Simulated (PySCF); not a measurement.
## Spinor energies of Rn(84+) (radon, charge +84)

Start: 1s2. Calculated with PySCF 2.14 in an uncontracted even-tempered set (15 s from 36 bohr⁻², ratio 2.6; 13 p from 46 bohr⁻², ratio 2.6; 6 d from 47 bohr⁻², ratio 2.8; 3 f from 2000 bohr⁻², ratio 2.8): generalised Hartree-Fock with the X2C-1e Hamiltonian and a Gaussian nucleus; spin-orbit coupling (SO) screened by Boettger's factors.

```json
{"spinor shell": "1s1/2", "electrons": "2", "ε, screened SO (eV)": "-111173.3", "weight of nominal j (screened SO)": "1.000", "rms radius, screened SO (bohr)": "0.0168"}
```

```
   quantity  screened SO
E (hartree)  -8240.02202
        M_J            0
       ⟨J²⟩        0.000
       ⟨L²⟩        0.000
       ⟨S²⟩        0.000
```

Breit and QED terms are absent; they matter most for the inner s and p1/2 levels.

Densities and radii are taken from the X2C orbitals without a picture-change correction, which distorts them close to the nucleus.
